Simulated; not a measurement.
Diborane mono OMe (CH8B2O). The state is a singlet with charge 0. Geometry r2SCAN-D4/def2-SVP; atoms count from 1.

```xyz
12

B    -0.3360   -0.1690    0.9961
O    -0.6951    1.0462    0.5021
C    -0.3510    1.4710   -0.7997
H    -0.6722   -0.4508    2.1177
H    -0.6594   -1.2401    0.1494
B     0.6192   -1.3929    0.0683
H     0.9796   -1.1618   -1.0568
H     0.8718   -2.4306    0.6219
H     1.0302   -0.4542    0.8525
H     0.7440    1.4928   -0.9396
H    -0.7822    0.8041   -1.5669
H    -0.7488    2.4850   -0.9451
```

Question: Estimate the Mulliken populations from the PBE0/def2-TZVP orbitals of the program.

Answer: 
```
atom  charge (e)
  B1        0.01
  O2       -0.25
  C3       -0.21
  H4        0.03
  H5        0.16
  B6       -0.33
  H7        0.03
  H8        0.03
  H9        0.16
 H10        0.13
 H11        0.13
 H12        0.14
```
Mulliken values depend strongly on the basis.

Question: And the Mayer bond orders between heavy atoms (over 0.3)?

Answer: B1–O2 1.31 (1.36 Å); B1–B6 0.56 (1.81 Å); O2–C3 0.93 (1.41 Å).
